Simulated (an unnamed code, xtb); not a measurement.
C6H5Br: which of two isomers lies lower

Structure I is `BrC=C1C=CC=C1`, a singlet and structure II is `Brc1ccccc1`, a singlet. Both are isolated molecules in the gas phase, relaxed with PBE0-D3(BJ)/def2-SVP.

Quicker runs give these differences E(II) − E(I): GFN2-xTB −32.1 kcal/mol; HF/STO-3G −43.0 kcal/mol (at GFN2-xTB geometries); r2SCAN-D4/def2-SVP −36.1 kcal/mol (at GFN2-xTB geometries).

**Question.** Estimate E(II) − E(I) at the level CCSD(T)/def2-SVP + ΔMP2/def2-TZVPP.

**Answer.** Calculated at CCSD(T)/def2-SVP + ΔMP2/def2-TZVPP: E(II) − E(I) = −32.7 kcal/mol, so structure II lies lower.

Level by level:

```csv
level,geometry,E(II) − E(I) (kcal/mol),departure from the last row (kcal/mol),"job, with rough time for the two"
GFN2-xTB,GFN2-xTB,−32.1,+0.6,optimisation
HF/STO-3G,GFN2-xTB,−43.0,−10.4,"single point, 0.48 s"
r2SCAN-D4/def2-SVP,GFN2-xTB,−36.1,−3.4,"single point, 4.4 s"
PBE0-D3(BJ)/def2-SVP,PBE0-D3(BJ)/def2-SVP,−36.0,−3.3,"optimisation, 22 s"
HF/def2-SVP,PBE0-D3(BJ)/def2-SVP,−37.4,−4.7,part of the CCSD(T) run
MP2/def2-SVP,PBE0-D3(BJ)/def2-SVP,−37.2,−4.5,part of the CCSD(T) run
CCSD(T)/def2-SVP,PBE0-D3(BJ)/def2-SVP,−33.3,−0.6,single point
CCSD(T)/def2-SVP + ΔMP2/def2-TZVPP,PBE0-D3(BJ)/def2-SVP,−32.7,,"single point, 88 s"
```

As drawn, II has 6 C∷C in place of 3 C=C, 3 C–C (∷ is an aromatic bond). Structure I has a 5-membered ring, II a 6-membered ring (with an aromatic ring).

The levels shown agree on the order. The largest departure from CCSD(T)/def2-SVP + ΔMP2/def2-TZVPP is that of HF/STO-3G, 10.4 kcal/mol. The last row adds to CCSD(T) the change of the MP2 difference between the two basis sets, here +0.6 kcal/mol.

With thermal terms from frequencies at re-optimised GFN2-xTB minima (ideal gas, soft modes damped towards free rotors, one conformer each, 298.15 K, 1 atm): the zero-point term adds +1.1 kcal/mol; ΔH is −31.9 and ΔG −30.7 kcal/mol.

The correlated steps freeze 15 core orbitals; the filled d shell of Br is correlated, in a basis made for valence electrons. Codes used: unnamed code, xtb 6.7.1; the last row on 4 threads of Arm Neoverse V1 on a shared host.

Wall-clock times with 12 atoms in the input: unnamed code (10 runs), 0.24 to 35 s each. They ran on 4 threads of Arm Neoverse V1. Each time covers all that its run computed. The machines were shared, so the times are rough. The unnamed code was a development build.
